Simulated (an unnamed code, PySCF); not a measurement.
Gas-phase reaction 4 R1 + R2 → 4 P1 + P2, each structure at its B3LYP-D3(BJ)/def2-SVP stationary point, reached from a drawn start (curvature not checked).
P1, CH4 (SMILES C) (charge 0, multiplicity 1):
| atom | x (Å) | y (Å) | z (Å) |
|---|---|---|---|
| C | 0.0000 | 0.0000 | 0.0000 |
| H | 0.6347 | 0.6347 | 0.6347 |
| H | -0.6347 | -0.6347 | 0.6347 |
| H | 0.6347 | -0.6347 | -0.6347 |
| H | -0.6347 | 0.6347 | -0.6347 |
R1: H2 (SMILES [H][H]), charge 0, multiplicity 1.
P2: SiH4 (SMILES [SiH4]), charge 0, multiplicity 1.
R2: C4H12Si (SMILES C[Si](C)(C)C), charge 0, multiplicity 1.

P less R. No zero-point or thermal terms.

Frozen-core correlation throughout. CBS(a, b) extrapolates the correlation energy as X⁻³ and adds the Hartree–Fock energy of set b.

Programs: unnamed code; PySCF for the D3/D4 terms. Each number belongs to the level named beside it.

PBE/def2-TZVPP gives -28.35 kcal/mol for the reaction energy.

Task: Predict the shift from PBE, with its sign, for: PBE-D3(BJ)/def2-TZVPP, r2SCAN/def2-TZVPP, B3LYP/def2-TZVPP, wB97M-V/def2-TZVPP, MP2/CBS(cc-pV(T+d)Z, cc-pV(Q+d)Z), MP2/CBS(cc-pV(T+d)Z, cc-pV(Q+d)Z) + ΔCCSD(T)/cc-pV(T+d)Z.

Result: PBE-D3(BJ)/def2-TZVPP 4.72; r2SCAN/def2-TZVPP 3.07; B3LYP/def2-TZVPP -7.86; wB97M-V/def2-TZVPP 3.44; MP2/CBS(cc-pV(T+d)Z, cc-pV(Q+d)Z) 8.52; MP2/CBS(cc-pV(T+d)Z, cc-pV(Q+d)Z) + ΔCCSD(T)/cc-pV(T+d)Z 3.85 kcal/mol. 5 of 6 lie above PBE; the widest gap is to MP2/CBS(cc-pV(T+d)Z, cc-pV(Q+d)Z).
